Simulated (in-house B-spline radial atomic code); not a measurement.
Spin-orbit splittings of orbital energies (j = l + 1/2 less j = l - 1/2) and ratios of mean radii (lower j over upper j) along the 74-electron series, configuration [Xe] 4f14 5d6. Computed with an all-electron radial atomic-structure program (B-spline basis): Dirac-Hartree-Fock, average of the configuration, finite nuclei.

| ion | Z | splitting of 4p (eV) | radius ratio of 4p | splitting of 4d (eV) | radius ratio of 4d | splitting of 5p (eV) | radius ratio of 5p |
| --- | --- | --- | --- | --- | --- | --- | --- |
| Po10+ | 84 | 140.77 | 0.91819 | 26.552 | 0.97437 | 29.992 | 0.92372 |
| At11+ | 85 | 150.5 | 0.91628 | 28.362 | 0.97394 | 32.996 | 0.92303 |
| Rn12+ | 86 | 160.81 | 0.91435 | 30.269 | 0.97351 | 36.217 | 0.92223 |
| Fr13+ | 87 | 171.73 | 0.91237 | 32.277 | 0.97306 | 39.668 | 0.92132 |
| Ra14+ | 88 | 183.29 | 0.91035 | 34.389 | 0.97261 | 43.36 | 0.92032 |
| Ac15+ | 89 | 195.52 | 0.90829 | 36.607 | 0.97215 | 47.305 | 0.91922 |
| Th16+ | 90 | 208.45 | 0.90618 | 38.937 | 0.97168 | 51.515 | 0.91804 |
| Pa17+ | 91 | 222.13 | 0.90403 | 41.381 | 0.9712 | 56.007 | 0.91678 |
| U18+ | 92 | 236.57 | 0.90183 | 43.943 | 0.97071 | 60.789 | 0.91544 |

(1) With what power of Z does the column «splitting of 4p (eV)» change over this range?

Answers

(1) A fit of the logarithm of its size against log Z from Z = 84 to 92 has slope 5.71. An unscreened hydrogenic electron would give 4 at low Z; screening and relativity both raise the apparent power.

Timing: 9 timed runs behind this took 1.1 to 3.2 s of wall time each (median 1.2 s), on one thread (processor not recorded).
